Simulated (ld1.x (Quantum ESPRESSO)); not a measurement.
## Cutoff test, manganese, TM

ld1.x (Quantum ESPRESSO) 7.5 input, shortened:

```
&input
   title='Mn', zed=25., rel=1, dft='REVPBE', iswitch=3,
   config='[Ar] 3d5.5 4s1.5 4p0'
 /
 &inputp
   pseudotype=2, tm=.true., lloc=1,
   nlcc=.true., new_core_ps=.true.
 /
3
3S  1  0   2.00   0.00  1.10  1.10  0.0
3D  3  2   5.50   0.00  0.85  0.85  0.0
3P  2  1   6.00   0.00  0.95  0.95  0.0
 &test
   configts(1)='3s2 3p6 3d5.5 4s1.5 4p0'
 /
```

Occupied shells without a wave of their own: 4s. They enter only through the test configuration that unscreens the potential, and ld1.x also counts them in the model core charge.

The pseudo-atom Hamiltonian at the reference potential is diagonalised in spherical Bessel functions j_l(qr) that vanish at 20 bohr, with q² up to the cutoff. All-electron valence levels (Ry): 3s -6.1436, 4s -0.3318, 3d -0.3550, 3p -3.8462, 4p -0.0811.

Task: How do the lowest levels (Ry) of each channel move with the cutoff, and are there ghosts?

Result:

| cutoff (Ry) | s #1 | s #2 | s #3 | d #1 | p #1 | p #2 | p #3 | f #1 | Σ f·Δε (mRy) |
| --- | --- | --- | --- | --- | --- | --- | --- | --- | --- |
| 8 | -5.5735 | -0.2799 | 0.0046 | 0.0485 | -1.5146 | -0.0229 | 0.0730 | 0.1049 | 17440.3 |
| 18 | -5.9100 | -0.3320 | -0.0016 | 0.0475 | -3.0294 | -0.0573 | 0.0536 | 0.1049 | 7595.3 |
| 35 | -6.0188 | -0.3348 | -0.0019 | 0.0456 | -3.7763 | -0.0786 | 0.0460 | 0.1049 | 2881.2 |
| 55 | -6.1261 | -0.3396 | -0.0024 | 0.0391 | -3.8376 | -0.0811 | 0.0452 | 0.1049 | 2256.4 |
| 90 | -6.1350 | -0.3401 | -0.0025 | -0.0618 | -3.8418 | -0.0813 | 0.0452 | 0.1049 | 1657.1 |
| 140 | -6.1431 | -0.3405 | -0.0025 | -0.2754 | -3.8461 | -0.0814 | 0.0451 | 0.1049 | 440.2 |
| 230 | -6.1436 | -0.3406 | -0.0025 | -0.3538 | -3.8462 | -0.0814 | 0.0451 | 0.1049 | 6.6 |
| 400 | -6.1436 | -0.3406 | -0.0025 | -0.3549 | -3.8463 | -0.0814 | 0.0451 | 0.1049 | 0.0 |

Result: no extra level below or beside the all-electron valence levels (s, d, p, f tested); 10 mRy is reached at 230 Ry and 1 mRy at 300 Ry.

ld1.x takes every shell without a wave as core, so the model core holds the 4s electrons as well and exchange and correlation see them twice. This cancels in the reference configuration, but the file is broken for other ones, and its errors say nothing about a proper core correction. Its largest configuration-test error is -818 meV.

Timing: the run behind this needed 1.8 s of wall time on one thread (processor not recorded).
